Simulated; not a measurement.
Basis sets compared for the cluster P7⁺. Charge 1, multiplicity 1. Geometry PBE-D4/def2-SVP. The program on 4 threads of Arm Neoverse V2 on a shared host; times are rough, and most runs start from earlier orbitals.

```xyz
7

P    -0.804   -0.020    2.428
P     1.009    0.738    1.467
P    -1.198   -0.720   -1.396
P     0.584   -1.397   -0.270
P    -0.874    1.852    1.519
P     0.498    0.700   -1.288
P     0.785   -1.154   -2.461
```

The restricted singlet is unstable towards broken spin symmetry in Hartree–Fock (as tested in another run); at PBE-D4/def2-SVP, PBE-D4/def2-TZVP, PBE0-D4/def2-SVP, PBE0-D4/def2-TZVP this wasn't settled. Another isomer (singlet) lies 0.79 eV lower at PBE0-D4/def2-TZVP; other spin states weren't run for this one.

```tsv
level	functions	energy (Eh)	HOMO (eV)	LUMO (eV)	wall time
PBE-D4/def2-SVP	126	-2387.4560	-11.20	-8.81	1.2 s
PBE0-D4/def2-SVP	126	-2387.6213	-12.07	-8.15	1.9 s
```

Question: Estimate the rows for PBE-D4/def2-TZVP (with forces), PBE0-D4/def2-TZVP.

Answer: 
| level | functions | energy (Eh) | HOMO (eV) | LUMO (eV) | wall time |
| --- | --- | --- | --- | --- | --- |
| PBE-D4/def2-TZVP (with forces) | 259 | -2388.3025 | -10.95 | -8.62 | 3.7 s |
| PBE0-D4/def2-TZVP | 259 | -2388.4655 | -11.78 | -7.92 | 8 s |
